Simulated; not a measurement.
All-electron atom: At42+ in [Kr] 4d7 (the NIST ground configuration).

All-electron calculation, scalar-relativistic Kohn-Sham, SCAN, spin-polarised, spherical densities, finite nucleus; open shells are filled with parallel spins first (spin-orbit coupling, left out, can overturn this in heavy ions); meta-GGA in the generalised Kohn-Sham scheme; Fermi nuclear charge, rms radius 5.5391 fm. Program: a radial shooting solver on a logarithmic mesh with Libxc functionals.

Energy parts (hartree):
| part | energy |
|---|---|
| total | -21748.6414 |
| kinetic | 24987.7020 |
| electron-nucleus | -51346.2536 |
| Hartree | 4944.8348 |
| exchange-correlation | -334.9246 |

Orbitals (lengths in bohr, moments of r in powers of bohr; <r^-3> diverges for s and p1/2; r(max) is where P^2 peaks):
orbital  occ.  eigenvalue (hartree)  <r^-3>      <r>    r(max)
1s up       1             -3596.540       -  0.01529  0.009300
1s down     1             -3596.530       -  0.01529  0.009300
2s up       1             -710.5347       -  0.06428   0.05429
2s down     1             -710.4322       -  0.06428   0.05428
2p up       3             -614.7798   34190  0.05882   0.04556
2p down     3             -614.6743   34190  0.05881   0.04555
3s up       1             -225.5171       -   0.1645    0.1526
3s down     1             -225.4449       -   0.1645    0.1526
3p up       3             -198.0954    8222   0.1667    0.1533
3p down     3             -198.0108    8223   0.1666    0.1534
3d up       5             -171.7904   971.3   0.1510    0.1251
3d down     5             -171.6639   971.0   0.1510    0.1252
4s up       1             -98.72470       -   0.3376    0.3295
4s down     1             -98.28525       -   0.3379    0.3295
4p up       3             -88.80046    2559   0.3520    0.3437
4p down     3             -88.37421    2551   0.3523    0.3437
4d up       5             -78.36546   294.5   0.3521    0.3394
4d down     2             -77.94255   294.3   0.3524    0.3393

The highest occupied level is 4d down at -2120.9 eV. The electron density at the nucleus is 3.805e+06 e/bohr^3 (large components only). Spin moment in Bohr magnetons: 3. The density falls to 0.001 e/bohr^3 at r = 0.97 bohr. Summed over all electrons, <r^2> = 2.647 bohr^2, which gives a Langevin (diamagnetic) susceptibility term of -2.1 x 10^-6 cm^3/mol. The spin density at the nucleus is 12.76 e/bohr^3 (1s -10.50, 2s -16.48, 3s 8.90, 4s 30.85). For comparison, the ionisation energy in NIST's Atomic Spectra Database is 2139 eV (theoretical). In exact Kohn-Sham theory the highest level is minus the ionisation energy, but local and semilocal functionals leave it too shallow, through self-interaction and a potential that decays too fast; potentials with the right tail come closer.

The calculation behind this took 0.21 s of wall time on one thread (processor not recorded).
